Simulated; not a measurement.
Starting geometry of a relaxation: HfF4, start shape: square planar.

```xyz
5

Hf     0.0000     0.0000     0.0000
F      2.4342     0.0000     0.0000
F      0.0000     2.4342     0.0000
F     -2.4342     0.0000     0.0000
F      0.0000    -2.4342     0.0000
```
Charge 0, spin multiplicity 1.

Level of theory: PBE0/def2-TZVP with def2 ECPs, restricted as run.

After 7 energy evaluations the energy has fallen by 739.8 kJ/mol and the intended bonds are there, in a shape that is square planar. The end point (D4h): saddle of order 2, 179i, 46i cm⁻¹. The lowest imaginary mode moves mainly F2, F3, F4, F5. The symmetry of the start probably held the run here.
Displaced along the imaginary mode, the structure relaxes by a further 213.2 kJ/mol and now the bonds are those of the previous point, in a shape that is tetrahedral (now against before: sorted bond angles differing by up to 71°). The end point (Td): minimum.

Final geometry:
Distances (Å): Hf1–F2 1.897, Hf1–F3 1.897, Hf1–F4 1.897, Hf1–F5 1.897; angles (°): F2–Hf1–F3 109.5, F2–Hf1–F4 109.5, F2–Hf1–F5 109.5, F3–Hf1–F4 109.5, F3–Hf1–F5 109.5, F4–Hf1–F5 109.5.

Spin–orbit coupling is left out, which matters for heavy atoms. Bonds are judged by distance (1.2 times the sum of covalent radii, 1.32 for bridging hydrogen, 1.5 where pieces are held stiffly; atoms across a flat four-ring of two O, N, S or halogen bridges, and doubly bridged s-block atoms, are not joined).
